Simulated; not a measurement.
Species: Rn VI. Configuration: [Hg] 6p1.

All-electron calculation, Dirac Kohn-Sham, PBE, spin-unpolarised, spherical densities, finite nucleus; open shells fill j = l - 1/2 first; Fermi nuclear charge, rms radius 5.6915 fm. Program: a radial shooting solver on a logarithmic mesh with Libxc functionals.

Energy parts (eV):
part                       energy
total                  -642365.87
kinetic                 760955.35
electron-nucleus      -1631900.44
Hartree                 240075.13
exchange-correlation    -11495.91

Orbitals (lengths in bohr, moments of r in powers of bohr; r(90%) holds 90 % of the orbital's charge):
1s1/2: occ. 2; eigenvalue (eV) -98412.53; r(90%) 0.0277
2s1/2: occ. 2; eigenvalue (eV) -17951.08; r(90%) 0.0985
2p1/2: occ. 2; eigenvalue (eV) -17283.14; r(90%) 0.0857
2p3/2: occ. 4; eigenvalue (eV) -14532.65; r(90%) 0.0982
3s1/2: occ. 2; eigenvalue (eV) -4444.564; r(90%) 0.240
3p1/2: occ. 2; eigenvalue (eV) -4139.278; r(90%) 0.231
3p3/2: occ. 4; eigenvalue (eV) -3517.197; r(90%) 0.255
3d3/2: occ. 4; eigenvalue (eV) -3018.046; r(90%) 0.229
3d5/2: occ. 6; eigenvalue (eV) -2887.788; r(90%) 0.236
4s1/2: occ. 2; eigenvalue (eV) -1102.372; r(90%) 0.511
4p1/2: occ. 2; eigenvalue (eV) -967.3761; r(90%) 0.517
4p3/2: occ. 4; eigenvalue (eV) -810.9942; r(90%) 0.566
4d3/2: occ. 4; eigenvalue (eV) -591.6572; r(90%) 0.583
4d5/2: occ. 6; eigenvalue (eV) -562.5130; r(90%) 0.599
4f5/2: occ. 6; eigenvalue (eV) -276.2318; r(90%) 0.634
4f7/2: occ. 8; eigenvalue (eV) -269.1853; r(90%) 0.643
5s1/2: occ. 2; eigenvalue (eV) -256.6724; r(90%) 1.09
5p1/2: occ. 2; eigenvalue (eV) -207.6544; r(90%) 1.16
5p3/2: occ. 4; eigenvalue (eV) -174.8567; r(90%) 1.28
5d3/2: occ. 4; eigenvalue (eV) -104.1317; r(90%) 1.53
5d5/2: occ. 6; eigenvalue (eV) -99.6045; r(90%) 1.58
6s1/2: occ. 2; eigenvalue (eV) -72.8109; r(90%) 2.42
6p1/2: occ. 1; eigenvalue (eV) -59.1797; r(90%) 2.70
6p3/2: occ. 0; eigenvalue (eV) -53.4387; r(90%) 2.94

The highest occupied level is 6p1/2 at -59.180 eV. Summed over all electrons, <r^2> = 36.24 bohr^2, which gives a Langevin (diamagnetic) susceptibility term of -28.7 x 10^-6 cm^3/mol. For comparison, the ionisation energy in NIST's Atomic Spectra Database is 64 eV (theoretical). In exact Kohn-Sham theory the highest level is minus the ionisation energy, but local and semilocal functionals leave it too shallow, through self-interaction and a potential that decays too fast; potentials with the right tail come closer. The electron density at the nucleus is 3.76e+06 e/bohr^3.

Beside tabulated values, note that spin-unpolarised runs miss the spin-polarisation part of the exchange energy of open shells.

Time and hardware: the calculation behind this took 0.18 s (wall time) on one thread (processor not recorded).
